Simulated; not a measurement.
The numbers below are computed, except where a source is named.
Bk89+, configuration [He] 2s2 2p4.

Code: a radial shooting solver on a logarithmic mesh with Libxc functionals. Model: scalar-relativistic Kohn-Sham, PBE, spin-unpolarised, spherical densities, point nucleus.

Energy parts (eV):
part                       energy
total                  -498312.87
kinetic                 656766.90
electron-nucleus      -1172110.01
Hartree                  21469.83
exchange-correlation     -4439.58

Orbitals (lengths in bohr, moments of r in powers of bohr; r(max) is where P^2 peaks; r(90%) holds 90 % of the orbital's charge):
orbital  occ.  eigenvalue (eV)  r(90%)    r(max)
1s          2        -143114.6  0.0234  0.007328
2s          2        -35088.02  0.0808   0.04384
2p          4        -30423.88  0.0794   0.03788

The highest occupied level is 2p at -30424 eV. The density falls to 0.001 e/bohr^3 at r = 0.23 bohr.

Time and hardware: the calculation behind this needed 0.04 s of wall time on one thread (processor not recorded).
